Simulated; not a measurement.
Ideal-gas functions of CH₄AlNO (`[OH][Al]1[CH2][NH]1`) at 298.15 K and 1 bar, from a frequency run at PBE0-D4/def2-TZVP.

Molar mass 73.03 g/mol, point group Cs (symmetry number 1), electronic degeneracy 1, moments of inertia 21.485, 131.363, 149.602 u Å². Harmonic wavenumbers (cm⁻¹, unscaled): 187, 204, 241, 364, 561, 578, 729, 750, 874, 1029, 1069, 1091, 1189, 1485, 3043, 3096, 3651, 3970.

Use S(trans) = R[1.5 ln M + 2.5 ln T − 1.1517]; rotational temperatures θ = 24.2544 K / I; S(rot) = R[ln(√π/σ · √(T³/θAθBθC)) + 1.5]; for each mode x = 1.438777 ν̃/T, S = R[x/(eˣ − 1) − ln(1 − e⁻ˣ)] and H = RT x/(eˣ − 1); 1 cm⁻¹ = 0.0119627 kJ/mol; R = 8.31446 J/(mol·K).

By hand: the entropy, in J/(mol·K).

Translation 162.4. Rotation: θ = 1.1289, 0.1846, 0.1621 K, giving 102.4. Vibration, mode by mode: 9.44, 8.77, 7.51, 4.62, 2.18, 2.05, 1.14, 1.05, 0.65, 0.35, 0.30, 0.27, 0.18, 0.05, 0.00, 0.00, 0.00, 0.00, in all 38.6. Electronic 0.0. Sum 303.4 J/(mol·K).

By hand: H − E and G − E in kJ/mol, counted from the electronic energy.

Zero-point energy ½ × 24111 × 0.0119627 = 144.2; thermal vibration 7.1; translation, rotation and pV give 4 RT = 9.9. H − E = 161.2 kJ/mol, and G − E = 161.2 − 298.15 × 303.4/1000 = 70.7 kJ/mol.

Vibration gives 13 % of the entropy. The sum counts one conformer and one mirror image; others add a mixing term.

Wall-clock times of runs on this molecule (8 atoms): PBE0-D4/def2-TZVP relaxation, 21 s; PBE0-D4/def2-TZVP vibrational analysis, 87 s. They ran on 2 threads of Arm Neoverse V2. The hosts were shared, and the program was a development build.
